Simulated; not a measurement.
One change: `NC#C[SiH3]` becomes `[SiH3]C#CS`.

PBE0-D4/def2-TZVP geometries, multiplicity 1. Each molecule was computed in one conformer, which needn't be the lowest.

```tsv
property	`NC#C[SiH3]`
LUMO energy (ωB97M-V/def2-TZVPP) / eV	1.99
ideal-gas entropy at 298 K and 1 bar (rigid rotor, harmonic PBE0-D4/def2-TZVP) / J/(mol·K)	333
HOMO energy (ωB97M-V/def2-TZVPP) / eV	-8.81
HOMO–LUMO gap (B3LYP/def2-TZVPP) / eV	6.42
HOMO energy (PBE0/def2-TZVPP) / eV	-6.63
size of the dipole moment (ωB97M-V/def2-TZVPP) / D	2.89
```

Give the same properties after the change, and the shifts. (Estimate.)

Computed: 
```json
{"property": "LUMO energy (ωB97M-V/def2-TZVPP) / eV", "`[SiH3]C#CS`": "1.22", "shift": "-0.77"}
{"property": "ideal-gas entropy at 298 K and 1 bar (rigid rotor, harmonic PBE0-D4/def2-TZVP) / J/(mol·K)", "`[SiH3]C#CS`": "341", "shift": "8"}
{"property": "HOMO energy (ωB97M-V/def2-TZVPP) / eV", "`[SiH3]C#CS`": "-9.10", "shift": "-0.29"}
{"property": "HOMO–LUMO gap (B3LYP/def2-TZVPP) / eV", "`[SiH3]C#CS`": "5.78", "shift": "-0.64"}
{"property": "HOMO energy (PBE0/def2-TZVPP) / eV", "`[SiH3]C#CS`": "-7.02", "shift": "-0.39"}
{"property": "size of the dipole moment (ωB97M-V/def2-TZVPP) / D", "`[SiH3]C#CS`": "1.04", "shift": "-1.85"}
```

With PBE0 the HOMO falls by 0.39 eV and the LUMO falls by 1.03 eV, so the gap narrows by about 0.64 eV. PBE moves the HOMO by -0.47 eV and ωB97M-V by -0.29 eV. The zero-point energy changes by -45.2 kJ/mol with -3 modes. Dipoles are sizes alone; their direction can turn. Modes under 60 cm⁻¹, often nearly free rotors, make the harmonic entropy too high.

B3LYP here is the variant with VWN-RPA as its local correlation; programs differ in this.

Positive LUMOs are unbound, so they and the gaps depend on the basis.

Wall-clock times of runs on species here (8 to 9 atoms): PBE0-D4/def2-TZVPP single point (2 runs), 1.4 to 2.8 s each; B97M-V/def2-TZVPP single point (2 runs), 3.1 to 9.5 s each; wB97M-V/def2-TZVPP single point (2 runs), 4.3 to 12 s each; PBE0-D4/def2-TZVP relaxation (2 runs), 7.5 to 18 s each; PBE0-D4/def2-TZVP vibrational analysis (2 runs), 60 s to 2 min each. They ran on 2 to 4 threads of Arm Neoverse V1 (where recorded). Some hosts were shared, and the program was a development build.
